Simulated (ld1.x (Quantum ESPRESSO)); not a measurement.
**Building the TM potential for plutonium (Pu) (LDA (PZ), scalar-relativistic).**

Input for ld1.x (Quantum ESPRESSO) 7.5:

```
&input
   title='Pu', zed=94., rel=1, dft='PZ', iswitch=3,
   config='[Rn] 5f6 6d0 7s1.5 7p0',
   nld=4, rlderiv=4.35, eminld=-6.0, emaxld=5.0, deld=0.02
 /
 &inputp
   pseudotype=2, tm=.true., lloc=1,
   nlcc=.true., rcore=1.05,
   file_pseudopw='Pu.UPF', file_wfcaegen='ae.wfc', file_wfcncgen='nc.wfc', file_beta='beta', file_chi='chi'
 /
4
6S  1  0   2.00   0.00  1.95  1.95  0.0
6D  3  2   0.00   0.00  4.00  4.00  0.0
5F  4  3   6.00   0.00  1.40  1.40  0.0
6P  2  1   6.00   0.00  1.80  1.80  0.0
 &test
   configts(1)='5f6 6s2 6p6 6d0 7s1.5 7p0'
 /
```

Command:

```bash
ld1.x < Pu.in > Pu.out
```

The program printed (shortened: banner, matrices, multipoles, cross overlaps and the repeated all-electron block are left out):

```
Program LD1 v.7.5
     --------------------------- All-electron run ----------------------------

     Pu
     scalar relativistic calculation

     atomic number is 94.00
     dft =PZ   lsd =0 sic =0 latt =0  beta=0.20 tr2=1.0E-14
     Exchange-correlation= PZ
                           (   1   1   0   0   0   0   0)
     mesh =1293 r(mesh) = 100.15362 a.u. xmin = -7.00 dx = 0.01250
     1 Ry =  13.60569312 eV, c = 137.03599908

     n l     nl                  e(Ry)          e(Ha)          e(eV)
     1 0     1S 1( 2.00)     -8990.5835     -4495.2918   -122323.1203
     2 0     2S 1( 2.00)     -1695.0677      -847.5338    -23062.5705
     2 1     2P 1( 6.00)     -1396.6918      -698.3459    -19002.9602
     3 0     3S 1( 2.00)      -430.9888      -215.4944     -5863.9017
     3 1     3P 1( 6.00)      -348.6693      -174.3347     -4743.8882
     4 0     4S 1( 2.00)      -111.2132       -55.6066     -1513.1323
     4 1     4P 1( 6.00)       -84.3630       -42.1815     -1147.8169
     3 2     3D 1(10.00)      -279.8441      -139.9221     -3807.4732
     5 0     5S 1( 2.00)       -25.0240       -12.5120      -340.4685
     5 1     5P 1( 6.00)       -16.6059        -8.3029      -225.9343
     4 2     4D 1(10.00)       -58.2531       -29.1265      -792.5735
     6 0     6S 1( 2.00)        -3.8406        -1.9203       -52.2545
     5 2     5D 1(10.00)        -8.0090        -4.0045      -108.9679
     4 3     4F 1(14.00)       -30.8534       -15.4267      -419.7822
     6 1     6P 1( 6.00)        -1.8775        -0.9387       -25.5443
     5 3     5F 1( 6.00)        -0.3747        -0.1873        -5.0978
     6 2     6D 1( 0.00)        -0.3059        -0.1529        -4.1615
     7 0     7S 1( 1.50)        -0.4819        -0.2409        -6.5561
     7 1     7P 1( 0.00)        -0.2225        -0.1112        -3.0269

     final scf error:  1.2E-15 reached in  31 iterations

     Etot =  -59112.719994 Ry,  -29556.359997 Ha, -804269.527905 eV

     Ekin =   70269.535505 Ry,   35134.767752 Ha,  956065.735976 eV
     Encl = -150356.237463 Ry,  -75178.118732 Ha,-2045700.826056 eV
     Eh   =   21926.685837 Ry,   10963.342918 Ha,  298327.758698 eV
     Exc  =    -952.703872 Ry,    -476.351936 Ha,  -12962.196523 eV

     normalization and overlap integrals

     s(1S/1S) =  1.000000  <r> =   0.0132  <r2> =    0.0002  r(max) =   0.0078
     s(2S/2S) =  1.000000  <r> =   0.0554  <r2> =    0.0037  r(max) =   0.0465
     s(2P/2P) =  1.000000  <r> =   0.0520  <r2> =    0.0033  r(max) =   0.0400
     s(3S/3S) =  1.000000  <r> =   0.1431  <r2> =    0.0235  r(max) =   0.1329
     s(3P/3P) =  1.000000  <r> =   0.1480  <r2> =    0.0254  r(max) =   0.1362
     s(4S/4S) =  1.000000  <r> =   0.3093  <r2> =    0.1079  r(max) =   0.2957
     s(4P/4P) =  1.000000  <r> =   0.3343  <r2> =    0.1268  r(max) =   0.3148
     s(3D/3D) =  1.000000  <r> =   0.1347  <r2> =    0.0212  r(max) =   0.1115
     s(5S/5S) =  1.000000  <r> =   0.6385  <r2> =    0.4557  r(max) =   0.6106
     s(5P/5P) =  1.000000  <r> =   0.7207  <r2> =    0.5830  r(max) =   0.6748
     s(4D/4D) =  1.000000  <r> =   0.3464  <r2> =    0.1380  r(max) =   0.3188
     s(6S/6S) =  1.000000  <r> =   1.4147  <r2> =    2.2381  r(max) =   1.2927
     s(5D/5D) =  1.000000  <r> =   0.8435  <r2> =    0.8083  r(max) =   0.7647
     s(4F/4F) =  1.000000  <r> =   0.3405  <r2> =    0.1354  r(max) =   0.2744
     s(6P/6P) =  1.000000  <r> =   1.7772  <r2> =    3.5660  r(max) =   1.5593
     s(5F/5F) =  1.000000  <r> =   1.4274  <r2> =    2.6292  r(max) =   0.9942
     s(6D/6D) =  1.000000  <r> =   3.2742  <r2> =   12.8001  r(max) =   2.4150
     s(7S/7S) =  1.000000  <r> =   3.8853  <r2> =   16.9871  r(max) =   3.3425
     s(7P/7P) =  1.000000  <r> =   5.4730  <r2> =   33.8079  r(max) =   4.7432

     ------------------------ End of All-electron run ------------------------

     --------------------- Generating NC pseudopotential ---------------------

      Generating local pot.: lloc=1, matching radius rcloc =   1.8000

      Computing core charge for nlcc:

       r > 1.06 : true rho core
       r < 1.06 : rho core = a sin(br)/r    a=  25.86  b=   2.52

      Integrated core pseudo-charge :  15.66

      Wfc   6S  rcut= 1.928  Using Troullier-Martins method

      Wfc   6D  rcut= 3.982  Using Troullier-Martins method

      Wfc   5F  rcut= 1.393  Using Troullier-Martins method

     ------------------- End of pseudopotential generation -------------------

     Computing logarithmic derivative in   4.37311

       Warning: n=3, l=1 expected 1 nodes, found 0
       Setting wfc to zero for this iteration
       (This warning will only be printed once per wavefunction)

     Computing logarithmic derivative in   4.37311
     Computing the partial wave expansion
     R is outside the sphere for l=    0 j= 0.00
       no projector for channel:   1
     R is outside the sphere for l=    2 j= 0.00
     R is outside the sphere for l=    3 j= 0.00

     ---------------------- Testing the pseudopotential ----------------------

     Pu
     scalar relativistic calculation

     atomic number is 94.00   valence charge is 16.00
     dft =PZ   lsd =0 sic =0 latt =0  beta=0.20 tr2=1.0E-14
     mesh =1293 r(mesh) = 100.15362 xmin = -7.00 dx = 0.01250

     n l     nl             e AE (Ry)        e PS (Ry)    De AE-PS (Ry)
     4 3     5F   1( 6.00)       -0.37468       -0.37464       -0.00003
     1 0     6S   1( 2.00)       -3.84064       -3.84064        0.00000
     2 1     6P   1( 6.00)       -1.87747       -1.87748        0.00001
     3 2     6D   1( 0.00)       -0.30586       -0.30586        0.00000
     2 0     7S   1( 1.50)       -0.48187       -0.49539        0.01352  !
     3 1     7P   1( 0.00)       -0.22247       -0.22247        0.00000

     eps = 9.5E-15  iter = 11

     Etot =  -59112.719994 Ry,  -29556.359997 Ha, -804269.527905 eV
     Etotps =  -172.678246 Ry,     -86.339123 Ha,   -2349.407229 eV

     Ekin =      87.892076 Ry,      43.946038 Ha,    1195.832613 eV
     Encl =    -276.477381 Ry,    -138.238691 Ha,   -3761.666402 eV
     Ehrt =     124.946855 Ry,      62.473428 Ha,    1699.988567 eV
     Ecxc =     -50.789988 Ry,     -25.394994 Ha,    -691.032996 eV
     (Ecc =     -28.777762 Ry,     -14.388881 Ha,    -391.541394 eV)
     Epseu=     -58.249808 Ry,     -29.124904 Ha,    -792.529011 eV

     ---------------------- End of pseudopotential test ----------------------
```

ld1.x takes every shell without a wave as core, so the model core holds the 7s electrons as well and exchange and correlation see them twice. This cancels in the reference configuration, but the file is broken for other ones, and its errors say nothing about a proper core correction.

Generation and configuration tests took about 4.2 s on one core of a shared server CPU.

Transferability test of the new file with ld1.x, input:

```
&input
   title='Pu', zed=94., rel=1, dft='PZ', iswitch=2,
   config='[Rn] 5f6 6d0 7s1.5 7p0'
 /
 &test
   file_pseudo='Pu.UPF', nconf=10,
   configts(1)='5f6 6s2 6p6 6d0 7s1.5 7p0',
   configts(2)='5f6 6s2 6p6 6d0 7s2 7p0',
   configts(3)='5f6 6s2 6p6 6d0 7s1 7p0',
   configts(4)='5f6 6s2 6p6 6d0 7s0 7p0',
   configts(5)='5f6 6s1 6p6 6d0 7s2 7p0',
   configts(6)='5f4 6s2 6p6 6d0 7s0 7p0',
   configts(7)='5f6 6s2 6p6 6d0 7s1 7p1',
   configts(8)='5f5 6s2 6p6 6d0 7s2 7p0',
   configts(9)='5f6 6s2 6p6 6d0 7s1.5 7p0', lsdts(9)=1,
   configts(10)='5f6 6s2 6p6 6d0 7s2 7p0', lsdts(10)=1
 /
```

```bash
ld1.x < Pu.test.in > Pu.test.out
```

Pseudopotential blocks of its output, shortened (energy terms left out; the distinct warnings before each block abridged to one line each):

```
     Warning: n=3, l=1 expected 1 nodes, found 0
     ---------------------- Testing the pseudopotential ----------------------

     n l     nl             e AE (Ry)        e PS (Ry)    De AE-PS (Ry)
     4 3     5F   1( 6.00)       -0.37468       -0.37464       -0.00003
     1 0     6S   1( 2.00)       -3.84064       -3.84064        0.00000
     2 1     6P   1( 6.00)       -1.87747       -1.87748        0.00001
     3 2     6D   1( 0.00)       -0.30586       -0.30586        0.00000
     2 0     7S   1( 1.50)       -0.48187       -0.49539        0.01352  !
     3 1     7P   1( 0.00)       -0.22247       -0.22247        0.00000

     eps = 3.0E-16  iter = 12

     Etot =  -59112.719994 Ry,  -29556.359997 Ha, -804269.527905 eV
     Etotps =  -172.678246 Ry,     -86.339123 Ha,   -2349.407229 eV

     ---------------------- End of pseudopotential test ----------------------

          ---------------------- Testing the pseudopotential ----------------------

     n l     nl             e AE (Ry)        e PS (Ry)    De AE-PS (Ry)
     4 3     5F   1( 6.00)       -0.15615       -0.14811       -0.00804  !
     1 0     6S   1( 2.00)       -3.61991       -3.61221       -0.00770  !
     2 1     6P   1( 6.00)       -1.65640       -1.64903       -0.00737  !
     3 2     6D   1( 0.00)       -0.10948       -0.10143       -0.00805  !
     2 0     7S   1( 2.00)       -0.29713       -0.30024        0.00311
     3 1     7P   1( 0.00)       -0.07552       -0.07552        0.00000

     eps = 7.4E-15  iter = 11

     Etot =  -59112.913986 Ry,  -29556.456993 Ha, -804272.167294 eV
     Etotps =  -172.876498 Ry,     -86.438249 Ha,   -2352.104583 eV
     dEtot_ae =      -0.193992 Ry
     dEtot_ps =      -0.198252 Ry,   Delta E=       0.004260 Ry

     ---------------------- End of pseudopotential test ----------------------

          ---------------------- Testing the pseudopotential ----------------------

     n l     nl             e AE (Ry)        e PS (Ry)    De AE-PS (Ry)
     4 3     5F   1( 6.00)       -0.61279       -0.62163        0.00884  !
     1 0     6S   1( 2.00)       -4.08143       -4.08980        0.00837  !
     2 1     6P   1( 6.00)       -2.11786       -2.12573        0.00786  !
     3 2     6D   1( 0.00)       -0.51966       -0.52902        0.00935  !
     2 0     7S   1( 1.00)       -0.67808       -0.70459        0.02651  !
     3 1     7P   1( 0.00)       -0.38256       -0.38256        0.00000

     eps = 3.1E-15  iter = 10

     Etot =  -59112.430657 Ry,  -29556.215329 Ha, -804265.591274 eV
     Etotps =  -172.378774 Ry,     -86.189387 Ha,   -2345.332704 eV
     dEtot_ae =       0.289337 Ry
     dEtot_ps =       0.299472 Ry,   Delta E=      -0.010135 Ry

     ---------------------- End of pseudopotential test ----------------------

          ---------------------- Testing the pseudopotential ----------------------

     n l     nl             e AE (Ry)        e PS (Ry)    De AE-PS (Ry)
     4 3     5F   1( 6.00)       -1.13549       -1.16544        0.02995  !
     1 0     6S   1( 2.00)       -4.61118       -4.63850        0.02733  !
     2 1     6P   1( 6.00)       -2.64427       -2.66944        0.02517  !
     3 2     6D   1( 0.00)       -0.98139       -1.01783        0.03643  !
     2 0     7S   1( 0.00)       -1.08289       -1.15506        0.07217  !
     3 1     7P   1( 0.00)       -0.70719       -0.70719        0.00000

     eps = 3.5E-15  iter = 10

     Etot =  -59111.549926 Ry,  -29555.774963 Ha, -804253.608311 eV
     Etotps =  -171.452060 Ry,     -85.726030 Ha,   -2332.724118 eV
     dEtot_ae =       1.170069 Ry
     dEtot_ps =       1.226186 Ry,   Delta E=      -0.056117 Ry

     ---------------------- End of pseudopotential test ----------------------

          ---------------------- Testing the pseudopotential ----------------------

     n l     nl             e AE (Ry)        e PS (Ry)    De AE-PS (Ry)
     4 3     5F   1( 6.00)       -0.93408       -0.93023       -0.00385
     1 0     6S   1( 1.00)       -4.40460       -4.39910       -0.00550  !
     2 1     6P   1( 6.00)       -2.38940       -2.38274       -0.00666  !
     3 2     6D   1( 0.00)       -0.66747       -0.66105       -0.00642  !
     2 0     7S   1( 2.00)       -0.77336       -0.79146        0.01811  !
     3 1     7P   1( 0.00)       -0.43762       -0.43762        0.00000

     eps = 4.9E-16  iter = 12

     Etot =  -59108.919116 Ry,  -29554.459558 Ha, -804217.814331 eV
     Etotps =  -168.883432 Ry,     -84.441716 Ha,   -2297.776154 eV
     dEtot_ae =       3.800878 Ry
     dEtot_ps =       3.794814 Ry,   Delta E=       0.006064 Ry

     ---------------------- End of pseudopotential test ----------------------

          ---------------------- Testing the pseudopotential ----------------------

     n l     nl             e AE (Ry)        e PS (Ry)    De AE-PS (Ry)
     4 3     5F   1( 4.00)       -3.18639       -3.23637        0.04998  !
     1 0     6S   1( 2.00)       -6.61410       -6.66123        0.04714  !
     2 1     6P   1( 6.00)       -4.48976       -4.51434        0.02458  !
     3 2     6D   1( 0.00)       -2.48354       -2.50943        0.02589  !
     2 0     7S   1( 0.00)       -2.31990       -2.44946        0.12956  !
     3 1     7P   1( 0.00)       -1.74408       -1.74408        0.00000

     eps = 7.1E-15  iter =  8

     Etot =  -59107.301710 Ry,  -29553.650855 Ha, -804195.808390 eV
     Etotps =  -167.132911 Ry,     -83.566456 Ha,   -2273.959098 eV
     dEtot_ae =       5.418284 Ry
     dEtot_ps =       5.545335 Ry,   Delta E=      -0.127051 Ry

     ---------------------- End of pseudopotential test ----------------------

          BEWARE! Errors in PS-KS equations
     Warning: n=3, l=2 expected 0 nodes, found 1
     ---------------------- Testing the pseudopotential ----------------------

     n l     nl             e AE (Ry)        e PS (Ry)    De AE-PS (Ry)
     4 3     5F   1( 6.00)       -0.26765       -1.03182        0.76418  !
     1 0     6S   1( 2.00)       -3.73484       -4.50472        0.76987  !
     2 1     6P   1( 6.00)       -1.77086       -2.53613        0.76527  !
     3 2     6D   1( 0.00)       -0.19480       -0.19480        0.00000
     2 0     7S   1( 1.00)       -0.36896       -0.12165       -0.24732  !
     3 1     7P   1( 1.00)       -0.12883       -0.12883        0.00000

     eps = 9.1E-15  iter = 34

     Etot =  -59112.684153 Ry,  -29556.342077 Ha, -804269.040266 eV
     Etotps =  -171.734340 Ry,     -85.867170 Ha,   -2336.564730 eV
     dEtot_ae =       0.035841 Ry
     dEtot_ps =       0.943906 Ry,   Delta E=      -0.908065 Ry

     ---------------------- End of pseudopotential test ----------------------

          ---------------------- Testing the pseudopotential ----------------------

     n l     nl             e AE (Ry)        e PS (Ry)    De AE-PS (Ry)
     4 3     5F   1( 5.00)       -0.95006       -0.94546       -0.00460
     1 0     6S   1( 2.00)       -4.40640       -4.40272       -0.00368
     2 1     6P   1( 6.00)       -2.38319       -2.37433       -0.00886  !
     3 2     6D   1( 0.00)       -0.66052       -0.65245       -0.00806  !
     2 0     7S   1( 2.00)       -0.77046       -0.78959        0.01913  !
     3 1     7P   1( 0.00)       -0.43677       -0.43677        0.00000

     eps = 7.0E-15  iter = 11

     Etot =  -59112.374925 Ry,  -29556.187462 Ha, -804264.833000 eV
     Etotps =  -172.346529 Ry,     -86.173264 Ha,   -2344.893978 eV
     dEtot_ae =       0.345069 Ry
     dEtot_ps =       0.331718 Ry,   Delta E=       0.013351 Ry

     ---------------------- End of pseudopotential test ----------------------

          ---------------------- Testing the pseudopotential ----------------------

     n l     nl             e AE (Ry)        e PS (Ry)    De AE-PS (Ry)
     4 3     5F   1( 6.00)       -0.43958       -0.44273        0.00314
     1 0     6S   1( 1.00)       -3.90951       -3.91091        0.00139
     2 1     6P   1( 3.00)       -1.93197       -1.93470        0.00274
     3 2     6D   1( 0.00)       -0.33117       -0.32970       -0.00147
     2 0     7S   1( 1.00)       -0.49978       -0.51138        0.01159  !
     3 1     7P   1( 0.00)       -0.23171       -0.23171        0.00000
     4 3     5F   2( 0.00)       -0.23760       -0.22027       -0.01733  !
     1 0     6S   2( 1.00)       -3.69874       -3.68469       -0.01405  !
     2 1     6P   2( 3.00)       -1.76780       -1.75926       -0.00854  !
     3 2     6D   2( 0.00)       -0.25971       -0.26245        0.00274
     2 0     7S   2( 0.50)       -0.44919       -0.46444        0.01525  !
     3 1     7P   2( 0.00)       -0.20613       -0.20613        0.00000

     eps = 5.5E-15  iter = 11

     Etot =  -59113.030227 Ry,  -29556.515113 Ha, -804273.748838 eV
     Etotps =  -173.020257 Ry,     -86.510129 Ha,   -2354.060525 eV
     dEtot_ae =      -0.310233 Ry
     dEtot_ps =      -0.342011 Ry,   Delta E=       0.031778 Ry

     ---------------------- End of pseudopotential test ----------------------

          ---------------------- Testing the pseudopotential ----------------------

     n l     nl             e AE (Ry)        e PS (Ry)    De AE-PS (Ry)
     4 3     5F   1( 6.00)       -0.21864       -0.21435       -0.00430
     1 0     6S   1( 1.00)       -3.68743       -3.68167       -0.00576  !
     2 1     6P   1( 3.00)       -1.70952       -1.70552       -0.00400
     3 2     6D   1( 0.00)       -0.12769       -0.11954       -0.00815  !
     2 0     7S   1( 1.00)       -0.30747       -0.31052        0.00306
     3 1     7P   1( 0.00)       -0.07891       -0.07891        0.00000
     4 3     5F   2( 0.00)       -0.02179       -0.00654       -0.01525  !
     1 0     6S   2( 1.00)       -3.47875       -3.45767       -0.02108  !
     2 1     6P   2( 3.00)       -1.54968       -1.53422       -0.01546  !
     3 2     6D   2( 0.00)       -0.07851       -0.07126       -0.00725  !
     2 0     7S   2( 1.00)       -0.27839       -0.28040        0.00201
     3 1     7P   2( 0.00)       -0.07026       -0.07026        0.00000

     eps = 2.4E-15  iter = 12

     Etot =  -59113.211673 Ry,  -29556.605837 Ha, -804276.217543 eV
     Etotps =  -173.205918 Ry,     -86.602959 Ha,   -2356.586572 eV
     dEtot_ae =      -0.491679 Ry
     dEtot_ps =      -0.527672 Ry,   Delta E=       0.035993 Ry

     ---------------------- End of pseudopotential test ----------------------
```
